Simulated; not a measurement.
Isolated molecules relaxed with PBE0-D4/def2-TZVP; ΔE leaves out vibrations. CBS: MP2 limit from def2 TZ/QZ plus the TZ coupled-cluster correction, frozen cores. This one scheme is used for every species. Functionals use def2-TZVPP. B3LYP here is the variant with VWN-RPA as its local correlation; programs differ in this. HSE06 is defined as in plane-wave codes. One conformer a species, not always the lowest.

Consider the ligand exchange at the Al–O bond: `[BH2][AlH][O]C` + `BO` → `B[O][AlH][BH2]` + CH₃OH.

```json
{"level": "PBE-D4", "ΔE (kcal/mol)": "0.0", "difference from CCSD(T)/CBS": "1.1"}
{"level": "revPBE-D4", "ΔE (kcal/mol)": "0.1", "difference from CCSD(T)/CBS": "1.2"}
{"level": "BLYP-D4", "ΔE (kcal/mol)": "-0.4", "difference from CCSD(T)/CBS": "0.7"}
{"level": "r2SCAN-D4", "ΔE (kcal/mol)": "-0.6", "difference from CCSD(T)/CBS": "0.5"}
{"level": "B97M-V", "ΔE (kcal/mol)": "-1.1", "difference from CCSD(T)/CBS": "0.0"}
{"level": "PBE0-D4", "ΔE (kcal/mol)": "-0.7", "difference from CCSD(T)/CBS": "0.4"}
{"level": "B3LYP-D4", "ΔE (kcal/mol)": "-0.9", "difference from CCSD(T)/CBS": "0.2"}
{"level": "r2SCAN0-D4", "ΔE (kcal/mol)": "-1.1", "difference from CCSD(T)/CBS": "0.0"}
{"level": "HSE06-D4", "ΔE (kcal/mol)": "-0.7", "difference from CCSD(T)/CBS": "0.4"}
{"level": "CAM-B3LYP-D4", "ΔE (kcal/mol)": "-0.9", "difference from CCSD(T)/CBS": "0.2"}
{"level": "ωB97X-V", "ΔE (kcal/mol)": "-0.7", "difference from CCSD(T)/CBS": "0.4"}
{"level": "ωB97M-V", "ΔE (kcal/mol)": "-0.6", "difference from CCSD(T)/CBS": "0.5"}
{"level": "B2PLYP", "ΔE (kcal/mol)": "-0.9", "difference from CCSD(T)/CBS": "0.2"}
{"level": "PBE-QIDH", "ΔE (kcal/mol)": "-0.9", "difference from CCSD(T)/CBS": "0.2"}
{"level": "revPBE", "ΔE (kcal/mol)": "-0.5", "difference from CCSD(T)/CBS": "0.6"}
{"level": "BLYP", "ΔE (kcal/mol)": "-0.8", "difference from CCSD(T)/CBS": "0.3"}
{"level": "r2SCAN", "ΔE (kcal/mol)": "-0.7", "difference from CCSD(T)/CBS": "0.4"}
{"level": "PBE0", "ΔE (kcal/mol)": "-0.9", "difference from CCSD(T)/CBS": "0.2"}
{"level": "B3LYP", "ΔE (kcal/mol)": "-1.3", "difference from CCSD(T)/CBS": "-0.2"}
{"level": "r2SCANh", "ΔE (kcal/mol)": "-0.9", "difference from CCSD(T)/CBS": "0.2"}
{"level": "r2SCAN0", "ΔE (kcal/mol)": "-1.2", "difference from CCSD(T)/CBS": "-0.1"}
{"level": "HSE06", "ΔE (kcal/mol)": "-0.9", "difference from CCSD(T)/CBS": "0.2"}
{"level": "CAM-B3LYP", "ΔE (kcal/mol)": "-1.1", "difference from CCSD(T)/CBS": "0.0"}
{"level": "LC-ωPBE", "ΔE (kcal/mol)": "-0.8", "difference from CCSD(T)/CBS": "0.3"}
{"level": "RPA@PBE/def2-TZVPP", "ΔE (kcal/mol)": "-0.2", "difference from CCSD(T)/CBS": "0.9"}
{"level": "HF/def2-SVP", "ΔE (kcal/mol)": "-2.1", "difference from CCSD(T)/CBS": "-1.0"}
{"level": "MP2/def2-SVP", "ΔE (kcal/mol)": "0.9", "difference from CCSD(T)/CBS": "2.0"}
{"level": "CCSD/def2-SVP", "ΔE (kcal/mol)": "0.5", "difference from CCSD(T)/CBS": "1.6"}
{"level": "CCSD(T)/def2-SVP", "ΔE (kcal/mol)": "1.0", "difference from CCSD(T)/CBS": "2.1"}
{"level": "HF/def2-TZVPP", "ΔE (kcal/mol)": "-2.9", "difference from CCSD(T)/CBS": "-1.8"}
{"level": "MP2/def2-TZVPP", "ΔE (kcal/mol)": "-0.5", "difference from CCSD(T)/CBS": "0.6"}
{"level": "SCS-MP2/def2-TZVPP", "ΔE (kcal/mol)": "-0.9", "difference from CCSD(T)/CBS": "0.2"}
{"level": "CCSD/def2-TZVPP", "ΔE (kcal/mol)": "-1.0", "difference from CCSD(T)/CBS": "0.1"}
{"level": "CCSD(T)/def2-TZVPP", "ΔE (kcal/mol)": "-0.6", "difference from CCSD(T)/CBS": "0.5"}
{"level": "HF/def2-QZVPP", "ΔE (kcal/mol)": "-3.0", "difference from CCSD(T)/CBS": "-1.9"}
{"level": "MP2/def2-QZVPP", "ΔE (kcal/mol)": "-0.8", "difference from CCSD(T)/CBS": "0.3"}
{"level": "SCS-MP2/def2-QZVPP", "ΔE (kcal/mol)": "-1.2", "difference from CCSD(T)/CBS": "-0.1"}
{"level": "HF/CBS(def2)", "ΔE (kcal/mol)": "-3.0", "difference from CCSD(T)/CBS": "-1.9"}
{"level": "MP2/CBS(def2)", "ΔE (kcal/mol)": "-1.0", "difference from CCSD(T)/CBS": "0.1"}
{"level": "CCSD/CBS(def2)", "ΔE (kcal/mol)": "-1.5", "difference from CCSD(T)/CBS": "-0.4"}
{"level": "CCSD(T)/CBS", "ΔE (kcal/mol)": "-1.1", "difference from CCSD(T)/CBS": "0"}
```

Task: What do rigid-rotor, harmonic-oscillator terms from PBE0-D4/def2-TZVP frequencies (298.15 K, 1 bar) make of the CCSD(T)/CBS value? (An estimate is asked.)

Result: The calculation gave: ΔZPE = -0.4 kcal/mol, ΔH = -1.3 kcal/mol, ΔS = 5 J/(mol·K), ΔG = -1.7 kcal/mol.

Largest T1 diagnostic among the species: 0.014.

In def2-TZVPP, CCSD(T) changes the Hartree–Fock value by +2.3 kcal/mol (the triples alone add +0.4 kcal/mol) and MP2 changes it by +2.4 kcal/mol. Leaving LDA and LC-ωPBE aside and taking each functional with its dispersion term where it has one, the values, not all of them listed here, spread over 1.7 kcal/mol, from BHLYP-D4 to revPBE-D4.

CCSD(T)/CBS has its own doubt, a few kJ/mol and more with outer-core shells, so smaller differences from it don't rank the levels.

Wall times of runs on species here (5 to 10 atoms): HSE06-D4/def2-TZVPP single point, 0.86 s; PBE0-D4/def2-TZVPP single point (4 runs), 0.65 to 3.2 s each; B3LYP-D4/def2-TZVPP single point (4 runs), 0.85 to 5.5 s each; r2SCAN-D4/def2-TZVPP single point (4 runs), 1.5 to 6.5 s each; PBE0-D4/def2-TZVP relaxation (4 runs), 3.9 to 34 s each; CCSD(T)/def2-QZVPP single point (2 runs), 37 to 87 s each. They ran on 2 threads of Arm Neoverse V1 or Arm Neoverse V2 (where recorded). Some hosts were shared with other jobs. The program was a development build.
